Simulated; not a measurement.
Reactions of CH4OSeSi, SMILES `O[SiH]1C[Se]1`.

Computed with an electronic-structure code on PBE0-D4/def2-TZVP structures; ΔE is electronic, products minus reactants. CCSD(T)/CBS adds triple-zeta CCSD(T) − MP2 to the extrapolated MP2 energy (def2 sets, frozen cores). This one scheme is used for every species. def2 core potentials past Kr. For Se, Y outer-core shells are correlated without core-valence functions, which leaves a few kJ/mol of doubt a bond. Scalar relativity is left out up to krypton. One conformer a species, not always the lowest.

```tsv
reaction	CCSD(T)/CBS(def2) (kcal/mol)
`O[SiH]1C[Se]1` + `[CH3][Y]([OH])[F]` → `F[SiH]1C[Se]1` + `[CH3][Y]([OH])[OH]`	3.7
`O[SiH]1C[Se]1` + `B1C=N1` → `C1[SiH2][Se]1` + `OC1=NB1`	?
`O[SiH]1C[Se]1` + `C=C(F)B[SiH3]` → `[SiH3][SiH]1C[Se]1` + `C=C(F)BO`	-19.1
`O[SiH]1C[Se]1` + `N=C(Cl)BN` → `Cl[SiH]1C[Se]1` + `N=C(O)BN`	-5.6
```

Fill in the missing values. (Estimate.)

The calculation gave: `O[SiH]1C[Se]1` + `B1C=N1` → `C1[SiH2][Se]1` + `OC1=NB1`: +25.3 kcal/mol.

Largest T1 diagnostic: 0.014, for `N=C(O)BN`.

Wall times of runs on species here: PBE0-D4/def2-TZVP vibrational analysis (12 runs), 18 s to 3.2 min each. They ran on 2 to 4 threads of various AMD EPYC and Arm Neoverse processors (where recorded). Some shared hosts; development build.
